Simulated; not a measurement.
A geometry optimisation was started from the structure below. Se2F2, start arrangement: cis-bent; pre-relaxed with B3LYP (VWN5)-D3(BJ)/def2-TZVP. The geometry shown is the pre-relaxed one.

```xyz
4

Se    -0.8750     0.0000    -1.2363
Se    -0.8750     0.0000     1.2363
F      0.8750     0.0000    -1.4018
F      0.8750     0.0000     1.4018
```
Charge 0, spin multiplicity 1.

Level of theory: frozen-core MP2/def2-TZVP, restricted.

After 5 energy evaluations the energy has fallen by 2.37 kJ/mol and the network of the start is kept, and the end is a cis-bent chain F–Se–Se–F. The end point (C2v): first-order saddle, 176i cm⁻¹. The lowest imaginary mode moves mainly F4, F3. The symmetry of the start probably held the run here.
Followed downhill from there, the structure relaxes by a further 112.4 kJ/mol and now the bonds are those of the previous point: a twisted (dihedral 89°) chain F–Se–Se–F (now against before: Se–Se 2.18 against 2.41 Å; sorted bond angles differing by up to 9°; F–Se–Se–F torsions 89° against 0°). The end point (C2): minimum.

Final geometry:
Bonds (Å): Se1–Se2 2.177, Se1–F3 1.769, Se2–F4 1.769; angles (°): Se2–Se1–F3 104.8, Se1–Se2–F4 104.8.

Bonds are judged by distance (1.2 times the sum of covalent radii, 1.32 for bridging hydrogen, 1.5 where pieces are held stiffly; atoms across a flat four-ring of two O, N, S or halogen bridges, and doubly bridged s-block atoms, are not joined).
